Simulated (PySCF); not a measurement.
PySCF 2.14 output of an unrestricted r2SCAN calculation on a single atom or ion in cc-pVDZ-X2C (9s8p6d4f1g, 100 functions), with scalar relativity by spin-free X2C-1e:

```
SCF conv_tol = 1e-09
number electrons alpha = 52  beta = 44
    J. W. Furness, A. D. Kaplan, J. Ning, J. P. Perdew, and J. Sun.,  J. Phys. Chem. Lett. 11, 8208-8215 (2020)
    J. W. Furness, A. D. Kaplan, J. Ning, J. P. Perdew, and J. Sun.,  J. Phys. Chem. Lett. 11, 9248-9248 (2020)
    J. W. Furness, A. D. Kaplan, J. Ning, J. P. Perdew, and J. Sun.,  J. Phys. Chem. Lett. 11, 8208-8215 (2020)
    J. W. Furness, A. D. Kaplan, J. Ning, J. P. Perdew, and J. Sun.,  J. Phys. Chem. Lett. 11, 9248-9248 (2020)
cycle= 1 E= -31227.4699314071  delta_E= -0.0168  |g|=  0.1  |ddm|= 0.563
cycle= 2 E= -31227.4698371577  delta_E= 9.42e-05  |g|= 0.116  |ddm|= 0.252
cycle= 3 E= -31227.4723912014  delta_E= -0.00255  |g|= 0.0142  |ddm|= 0.105
cycle= 4 E= -31227.472746529  delta_E= -0.000355  |g|= 0.00524  |ddm|= 0.0605
cycle= 5 E= -31227.4730609912  delta_E= -0.000314  |g|= 0.00167  |ddm|= 0.105
cycle= 6 E= -31227.4730866579  delta_E= -2.57e-05  |g|= 0.000237  |ddm|= 0.0403
cycle= 7 E= -31227.4730867037  delta_E= -4.58e-08  |g|= 7.96e-05  |ddm|= 0.00363
cycle= 8 E= -31227.4730867478  delta_E= -4.42e-08  |g|= 1.1e-05  |ddm|= 0.00174
cycle= 9 E= -31227.4730867482  delta_E= -3.35e-10  |g|= 2.65e-06  |ddm|= 0.00015
converged SCF energy = -31227.4730867482  <S^2> = 20.192496  2S+1 = 9.0426758
```

The run itself started from symmetry-adapted Hartree-Fock orbitals and held the occupation by maximum overlap, on a logarithmic radial grid, so the iterations belong to that start.

Problem. Which element, charge and spin multiplicity is this?

Solution. Cm (curium, neutral), multiplicity 9; the state was [Rn] 5f7 6d1 7s2, high-spin 9D determinant.

Spin-orbit coupling, absent here, splits the open shell strongly. ⟨S²⟩ = 20.19 against 20.00 shows spin contamination.
